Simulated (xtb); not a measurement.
The xtb input:
```
$ xtb mol.xyz --gfn 0 --chrg 1 --uhf 4 --json

# file mol.xyz
4

F     -0.04346639     1.56731242    -0.01240176
C     -0.00758804     0.27360984    -0.00216501
Cl     1.47322308    -0.42239037     0.03775658
Cl    -1.44753333    -0.50393144    -0.03042682
```

Q: What does this run give for the partial charges in atom order, total energy?

A: 
| Property | Value |
|---|---|
| partial charges in atom order | F1 -0.12, C2 0.69, Cl3 0.21, Cl4 0.21 |
| total energy | -12.3534 Eh |

`--uhf 4` sets a quintet, an excited state of CCl2F⁺. The cation's ground state is a closed-shell singlet, so this isn't its ground-state energy.
